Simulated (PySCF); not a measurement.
Match each property card to its molecule.

Structures:
1. `O=C1OCC=C1[SiH](F)F`
2. `N#Cc1ccc(F)cc1`
3. `C#C[C@@H]1CC[Si@H]1C=C`
4. `c1c[c+]1CC1CCC1`
5. `CO[SiH2]OCC(=O)O`

Card P (geometry GFN2-xTB):
* Rotational constants A, B, C: 5.680, 0.985, 0.839 GHz
* Static isotropic polarisability (PBE0/def2-SVPD): 83.7 au
* Lowest singlet excitation (TDDFT PBE0/def2-SVPD): 5.23 eV (237 nm, f = 0.001)
* Strongest line among the 8 lowest singlet transitions (TDDFT PBE0/def2-SVPD): S5 at 6.90 eV (180 nm, f = 0.522)
* HOMO energy (PBE0/def2-SVPD): -7.85 eV
* Dipole moment (PBE0/def2-SVPD): 3.13 D
* Lowest triplet excitation (Tamm–Dancoff) (TDA PBE0/def2-SVPD): 3.76 eV

Card Q (geometry GFN2-xTB):
- Rotational constants A, B, C: 5.487, 1.170, 1.066 GHz
- Static isotropic polarisability (PBE0/def2-SVPD): 82.3 au
- Point group: C1
- Strongest line among the 6 lowest singlet transitions (TDDFT PBE0/def2-SVPD): S6 at 5.25 eV (236 nm, f = 0.123)
- 13C chemical shifts (computed TMS as zero) by class (GIAO PBE0/pcSseg-1): 195.1 (1 C), 177.4 (2 C), 44.5 (1 C), 41.4 (1 C), 31.7 (2 C), 18.4 (1 C) ppm
- Lowest triplet excitation (Tamm–Dancoff) (TDA PBE0/def2-SVPD): 4.55 eV
- HOMO energy (PBE0/def2-SVPD): -12.46 eV

Card R (geometry GFN2-xTB):
* Rotational constants A, B, C: 6.262, 0.789, 0.713 GHz
* Static isotropic polarisability (wB97X-D/def2-SVPD): 75.1 au
* Lowest singlet excitation (TDDFT wB97X-D/def2-SVPD): 6.21 eV (200 nm, f = 0.000)
* Dipole moment (wB97X-D/def2-SVPD): 2.39 D
* HOMO energy (wB97X-D/def2-SVPD): -9.61 eV
* Lowest triplet excitation (Tamm–Dancoff) (TDA wB97X-D/def2-SVPD): 5.73 eV

Card S (geometry GFN2-xTB):
* Rotational constants A, B, C: 2.655, 1.125, 0.865 GHz
* Static isotropic polarisability (PBE0/def2-SVPD): 107.6 au
* 13C chemical shifts (computed TMS as zero) by class (GIAO PBE0/pcSseg-1): 144.5 (1 C), 144.0 (1 C), 91.8 (1 C), 75.5 (1 C), 29.6 (1 C), 20.9 (1 C), 12.5 (1 C) ppm
* Strongest line among the 6 lowest singlet transitions (TDDFT PBE0/def2-SVPD): S1 at 5.23 eV (237 nm, f = 0.096)
* Lowest triplet excitation (Tamm–Dancoff) (TDA PBE0/def2-SVPD): 4.17 eV
* Lowest singlet excitation (TDDFT PBE0/def2-SVPD): 5.23 eV (237 nm, f = 0.096)

Card T (geometry GFN2-xTB):
* Rotational constants A, B, C: 2.561, 0.913, 0.783 GHz
* Static isotropic polarisability (PBE0/def2-SVPD): 72.1 au
* Dipole moment (PBE0/def2-SVPD): 4.11 D
* 13C chemical shifts (computed TMS as zero) by class (GIAO PBE0/pcSseg-1): 178.3 (1 C), 173.8 (1 C), 136.3 (1 C), 76.9 (1 C) ppm
* Strongest line among the 8 lowest singlet transitions (TDDFT PBE0/def2-SVPD): S2 at 5.90 eV (210 nm, f = 0.146)

Each SMILES stands for a single optimised conformer of the isolated species, non-relativistic unless stated; the electronic structure was computed with PySCF and density fitting. NMR classes are plain means over equivalent atoms (diastereotopic ones count apart unless rotation or inversion swaps them), as if these changed places fast.

Task: Which card belongs to which structure?

Result: P = 2, Q = 4, R = 5, S = 3, T = 1. What ties each card to its structure:
- 1 (card T), C4H4F2O2Si, monoisotopic mass 150.0 u, 9 heavy atoms: 4 C in 4 classes; the least shielded carbon (178.3 ppm) is an ester carbonyl carbon; an asymmetric top with C = 0.783 GHz; polarisability 72.1 au for 76 electrons; dipole 4.11 D.
- 2 (card P), C7H4FN, monoisotopic mass 121.0 u, 9 heavy atoms: an asymmetric top with C = 0.839 GHz; polarisability 83.7 au for 62 electrons; dipole 3.13 D.
- 3 (card S), C7H10Si, monoisotopic mass 122.1 u, 8 heavy atoms: 7 C in 7 classes; the least shielded carbon (144.5 ppm) is a terminal =CH2 carbon; an asymmetric top with C = 0.865 GHz; polarisability 107.6 au for 66 electrons.
- 4 (card Q), [C8H11]+, monoisotopic mass 107.1 u, 8 heavy atoms: 8 C in 6 classes; a HOMO at -12.46 eV for the only species of charge +1; the least shielded carbon (195.1 ppm) is an unsaturated ring carbon; an asymmetric top with C = 1.066 GHz, the highest such constant on the cards; polarisability 82.3 au for 58 electrons.
- 5 (card R), C3H8O4Si, monoisotopic mass 136.0 u, 8 heavy atoms: an asymmetric top with C = 0.713 GHz, the lowest such constant on the cards; polarisability 75.1 au for 72 electrons; dipole 2.39 D.

Wall-clock times: PBE0/pcSseg-1 NMR shielding (3 runs, 13 to 19 atoms), 30 to 34 s each; TDDFT PBE0/def2-SVPD (4 runs, 13 to 19 atoms), 35 to 88 s each; TDDFT wB97X-D/def2-SVPD (16 atoms), 2.8 min. They ran on one thread of various Arm Neoverse and Intel Xeon processors (where recorded). The times give a sense of scale, and aren't a controlled comparison. Some hosts were shared, so the times are rough.
